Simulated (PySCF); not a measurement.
**Level dependence for 1,1-dibromoethene, C2H2Br2**

Geometry:
```
atom   x (Å)   y (Å)   z (Å)
  C1  -0.703  -0.311   0.265
  C2   0.448   0.189  -0.180
 Br3   1.277   1.675   0.618
 Br4   1.360  -0.540  -1.653
  H5  -1.205   0.139   1.123
  H6  -1.155  -1.177  -0.223
```

Two-component X2C with spin–orbit coupling, PySCF, PBE0-D3(BJ)/def2-SVP geometry. At PBE0/pcJ-1 (dyall-v2z on Br), spin–orbit X2C: σ(Br, atom 3), ppm = 2052; σ(C2), ppm = 78.0; Vzz(Br, atom 3), au = 8.607.

Question: How do these values move with PBE0/pcJ-2 (dyall-v3z on Br), spin–orbit X2C; B3LYP/pcJ-1 (dyall-v2z on Br), spin–orbit X2C; BHandHLYP/pcJ-1 (dyall-v2z on Br), spin–orbit X2C; KT2/pcJ-1 (dyall-v2z on Br), spin–orbit X2C; PBE/pcJ-1 (dyall-v2z on Br), spin–orbit X2C?

Answer: 
```json
{"level": "PBE0/pcJ-2 (dyall-v3z on Br), spin–orbit X2C", "σ(Br, atom 3), ppm": "2045", "σ(C2), ppm": "73.6", "Vzz(Br, atom 3), au": "8.437", "basis functions": "406"}
{"level": "B3LYP/pcJ-1 (dyall-v2z on Br), spin–orbit X2C", "σ(Br, atom 3), ppm": "1987", "σ(C2), ppm": "71.4", "Vzz(Br, atom 3), au": "8.705", "basis functions": "240"}
{"level": "BHandHLYP/pcJ-1 (dyall-v2z on Br), spin–orbit X2C", "σ(Br, atom 3), ppm": "2118", "σ(C2), ppm": "78.5", "Vzz(Br, atom 3), au": "8.897", "basis functions": "240"}
{"level": "KT2/pcJ-1 (dyall-v2z on Br), spin–orbit X2C", "σ(Br, atom 3), ppm": "1980", "σ(C2), ppm": "90.2", "Vzz(Br, atom 3), au": "8.191", "basis functions": "240"}
{"level": "PBE/pcJ-1 (dyall-v2z on Br), spin–orbit X2C", "σ(Br, atom 3), ppm": "1936", "σ(C2), ppm": "73.1", "Vzz(Br, atom 3), au": "8.399", "basis functions": "240"}
```

σ(Br, atom 3), ppm: from 1936 (PBE/pcJ-1 (dyall-v2z on Br), spin–orbit X2C) to 2118 (BHandHLYP/pcJ-1 (dyall-v2z on Br), spin–orbit X2C). σ(C2), ppm: from 71.4 (B3LYP/pcJ-1 (dyall-v2z on Br), spin–orbit X2C) to 90.2 (KT2/pcJ-1 (dyall-v2z on Br), spin–orbit X2C). Vzz(Br, atom 3), au: from 8.191 (KT2/pcJ-1 (dyall-v2z on Br), spin–orbit X2C) to 8.897 (BHandHLYP/pcJ-1 (dyall-v2z on Br), spin–orbit X2C).

Wall time of the runs with 6 atoms in the input: KT2/pcJ-1 Br:dyall-v2z NMR shielding, 32 s; PBE/pcJ-1 Br:dyall-v2z NMR shielding, 35 s; PBE0/pcJ-1 Br:dyall-v2z NMR shielding, 55 s; B3LYP/pcJ-1 Br:dyall-v2z NMR shielding, 2.1 min; BHandHLYP/pcJ-1 Br:dyall-v2z NMR shielding, 2.4 min; PBE0/pcJ-2 Br:dyall-v3z NMR shielding, 3.6 min. They ran on one thread of various AMD EPYC, Arm Neoverse and Intel Xeon processors. Each time covers all that its run computed. The hosts were shared, so the times are rough.
